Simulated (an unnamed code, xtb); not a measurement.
One start, two levels: [Mo(O)F3]+ (intended: SMILES [O]=[Mo+]([F])([F])[F]), every atom displaced at random, sigma 0.30 A.

```xyz
5

Mo     0.2521     0.1481    -0.0002
O     -1.0286     0.0825    -1.6876
F      1.0046     1.5683     0.0590
F      0.8907    -1.9001     0.0999
F     -1.1187     0.1011     1.5289
```
Charge +1, spin multiplicity 1.

With GFN2-xTB as run in xtb the first stationary point (minimum) lies 95.7 kcal/mol below the start; the intended bonds are there; point group C3v.

Task: What does PBE0/def2-TZVP with def2 ECPs, restricted in the unnamed code give from the same start?

Result: The same connectivity: the first stationary point (minimum) lies 172.5 kcal/mol below the start; the intended bonds are there; point group C3v.
Bond lengths (Å): Mo1–O2 1.620, Mo1–F3 1.769, Mo1–F4 1.769, Mo1–F5 1.769; angles (°): O2–Mo1–F3 106.5, O2–Mo1–F4 106.5, O2–Mo1–F5 106.5, F3–Mo1–F4 112.2, F3–Mo1–F5 112.2, F4–Mo1–F5 112.2.  Bonds are judged by distance (1.2 times the sum of covalent radii, 1.32 for bridging hydrogen, 1.5 where pieces are held stiffly; atoms across a flat four-ring of two O, N, S or halogen bridges, and doubly bridged s-block atoms, are not joined).
